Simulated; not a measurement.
GeH4O4, SMILES `[OH][Ge]([OH])([OH])[OH]`. The species carries charge 0 and has multiplicity 1.

Cartesian coordinates in Å:
```
O 1.0353 -1.2889 0.5895
Ge -0.0001 0.0000 -0.0001
O -0.7656 -0.2669 -1.5569
O 1.0337 1.4046 -0.1984
O -1.3035 0.1512 1.1658
H 1.9431 -1.1849 0.2922
H -1.6148 -0.7079 -1.4690
H 0.7004 2.0041 -0.8713
H -1.0285 -0.1113 2.0482
```

Task: What are the harmonic wavenumbers in cm⁻¹ at PBE0-D4/def2-TZVP (finite differences of forces, unscaled)? (Estimate.)

Result: The calculation gave: 142, 175, 213, 235, 235, 265, 279, 279, 328, 711, 744, 762, 762, 909, 932, 944, 944, 3890, 3890, 3890, 3892.

Task: Is this a minimum?

Result: Yes, all 21 modes are real.

Task: Give the ideal-gas thermochemistry at 298.15 K and 1 bar (rigid rotor, harmonic oscillator; point group S4, symmetry number 2).

Result: Zero-point energy 146.1 kJ/mol; H(298) − E = 169.5 kJ/mol; entropy 352.2 J/(mol·K), of which translation 170.5, rotation 104.9, vibration 76.8; G(298) − E = 64.5 kJ/mol.

Task: And at 400, 500, 600, 800 and 1000 K?

Result: 
| T (K) | H − E (kJ/mol) | S (J/mol/K) | G − E (kJ/mol) |
| --- | --- | --- | --- |
| 400 | 182.6 | 389.9 | 26.6 |
| 500 | 196.8 | 421.6 | -14.0 |
| 600 | 211.9 | 449.0 | -57.5 |
| 800 | 243.7 | 494.8 | -152.1 |
| 1000 | 277.1 | 532.0 | -254.9 |

Wall-clock times of runs on this molecule (9 atoms): PBE0-D4/def2-TZVP relaxation, 24 s; PBE0-D4/def2-TZVP vibrational analysis, 97 s. They ran on 4 threads of Arm Neoverse V2. The hosts were shared, and the program was a development build.
